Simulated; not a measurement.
# Molecular dynamics of Si$_{16}$F, charge -1

Input:

```yaml
crystal:
  lattice:
    - [0.0, 5.43, 5.43]
    - [5.43, 0.0, 5.43]
    - [5.43, 5.43, 0.0]
  atoms:
    - { symbol: Si, position: [0.0013193, 0.00133899, -0.00125828] }
    - { symbol: Si, position: [0.12670459, 0.12583391, 0.12188146] }
    - { symbol: Si, position: [0.00153914, -0.00019593, 0.49957838] }
    - { symbol: Si, position: [0.1267756, 0.12595622, 0.62587935] }
    - { symbol: Si, position: [0.00107957, 0.49898651, -0.00108424] }
    - { symbol: Si, position: [0.12267383, 0.62595222, 0.12582793] }
    - { symbol: Si, position: [0.00124553, 0.49886137, 0.50124492] }
    - { symbol: Si, position: [0.12668011, 0.62210309, 0.62569722] }
    - { symbol: Si, position: [0.5002593, 0.00017933, -0.00051632] }
    - { symbol: Si, position: [0.62543408, 0.12628647, 0.12429963] }
    - { symbol: Si, position: [0.50008, 0.00039771, 0.500373] }
    - { symbol: Si, position: [0.62378759, 0.1255608, 0.62544565] }
    - { symbol: Si, position: [0.49711347, 0.5004552, 0.00082818] }
    - { symbol: Si, position: [0.62492077, 0.62389362, 0.12374806] }
    - { symbol: Si, position: [0.50034575, 0.49964449, 0.50004378] }
    - { symbol: Si, position: [0.62527035, 0.62426455, 0.62666686] }
    - { symbol: F, position: [0.75881573, 0.74894705, 0.24760004] }
total_charge: -1
basis:
  ecutwfc: 420.0
kpoints:
  mp_grid: { grid: [2, 2, 2] }
hamiltonian:
  xc: pbe
  pseudopotentials: { kind: paw, paw: { folder: soft_1 } }
scf:
  occupations: { method: fermi_dirac, width: 0.05 }
  lower_state_search: "off"
md:
  timestep: 2
  n_steps: 140
  ensemble: nvt_langevin
  temperature: 1500.0
  initial_velocities: maxwell_boltzmann
  seed: 427470
  friction: 0.005
```

Command:

```bash
$ dft run input.yaml --threads 1 --pin off --max-ram 3072MiB --backend cpu --events-out ev --progress --plain --runs-dir out
```

It starts from a partly relaxed structure (largest force component 0.08 eV/Å).

Output, in part (step lines):

```
md step     0: t =     0.00 fs  T =  1411.8 K  F+E_penalty+E_count = -10971.83590091 eV  E_kin = 3.102240 eV  (11 SCF iters)
md step     1: t =     2.00 fs  T =  1343.1 K  F+E_penalty+E_count = -10971.77768121 eV  E_kin = 2.951420 eV  (8 SCF iters)
md step     2: t =     4.00 fs  T =  1229.4 K  F+E_penalty+E_count = -10971.60772808 eV  E_kin = 2.701533 eV  (8 SCF iters)
md step     3: t =     6.00 fs  T =  1125.2 K  F+E_penalty+E_count = -10971.35060667 eV  E_kin = 2.472630 eV  (8 SCF iters)
md step     4: t =     8.00 fs  T =   991.5 K  F+E_penalty+E_count = -10971.03646012 eV  E_kin = 2.178697 eV  (8 SCF iters)
md step     5: t =    10.00 fs  T =   899.9 K  F+E_penalty+E_count = -10970.69319681 eV  E_kin = 1.977386 eV  (5 SCF iters)
md step     6: t =    12.00 fs  T =   729.0 K  F+E_penalty+E_count = -10970.35811303 eV  E_kin = 1.601946 eV  (5 SCF iters)
md step     7: t =    14.00 fs  T =   613.9 K  F+E_penalty+E_count = -10970.06003262 eV  E_kin = 1.348944 eV  (6 SCF iters)
[... lines left out ...]
md step   140: t =   280.00 fs  T =  1488.3 K  F+E_penalty+E_count = -10969.10917668 eV  E_kin = 3.270381 eV  (8 SCF iters)
```

The steps, from the saved trajectory:

| time (fs) | T (K) | potential energy less start (eV) |
| --- | --- | --- |
| 0.0 | 1412 | 0.000 |
| 8.0 | 991 | 0.799 |
| 16.0 | 557 | 2.031 |
| 24.0 | 459 | 2.281 |
| 32.0 | 897 | 1.427 |
| 40.0 | 1009 | 1.202 |
| 48.0 | 826 | 1.736 |
| 56.0 | 612 | 2.341 |
| 64.0 | 476 | 2.773 |
| 72.0 | 812 | 2.290 |
| 80.0 | 1209 | 1.695 |
| 88.0 | 1095 | 2.054 |
| 96.0 | 896 | 2.558 |
| 104.0 | 732 | 2.779 |
| 112.0 | 888 | 2.647 |
| 120.0 | 1050 | 2.466 |
| 128.0 | 1406 | 2.022 |
| 136.0 | 1357 | 1.948 |
| 144.0 | 1179 | 2.577 |
| 152.0 | 1165 | 2.782 |
| 160.0 | 1316 | 2.672 |
| 168.0 | 1310 | 3.112 |
| 176.0 | 1468 | 3.396 |
| 184.0 | 1614 | 3.057 |
| 192.0 | 1670 | 2.878 |
| 200.0 | 1431 | 3.530 |
| 208.0 | 1049 | 4.111 |
| 216.0 | 1122 | 3.986 |
| 224.0 | 1103 | 3.617 |
| 232.0 | 1196 | 3.525 |
| 240.0 | 1124 | 3.567 |
| 248.0 | 1249 | 3.536 |
| 256.0 | 1133 | 3.676 |
| 264.0 | 1157 | 3.541 |
| 272.0 | 1517 | 2.889 |
| 280.0 | 1488 | 2.727 |

The run went to its last step. The mean temperature of the second half is 14 % below the set value. A run of 0.28 ps of so small a system gives no equilibrium averages. Limits of this set-up: coarse k mesh, charged cell in a uniform background, uncorrected.

Mean squared displacements from the first frame to the last, about the centre of mass: Si 0.11 Å², F 0.20 Å².

Last frame:

```xyz
17
Lattice="0.0000 5.4300 5.4300 5.4300 0.0000 5.4300 5.4300 5.4300 0.0000" Properties=species:S:1:pos:R:3
Si -0.180 -0.329 -0.002
Si 1.082 0.554 1.510
Si 2.457 2.018 0.260
Si 4.047 3.457 1.230
Si 2.548 -0.710 2.620
Si 3.771 0.853 3.982
Si 5.073 2.592 2.997
Si 6.609 3.609 4.244
Si -0.106 2.375 2.486
Si 1.131 3.832 3.766
Si 2.837 5.183 2.439
Si 3.920 6.564 3.826
Si 2.494 2.347 5.180
Si 3.954 3.817 6.361
Si 5.370 5.330 5.127
Si 6.530 6.630 6.924
F 5.189 5.535 8.080
```

Time of the run: 11 min on 1 thread of Arm Neoverse V2, with other jobs on the host, peak memory 0.61 GiB.
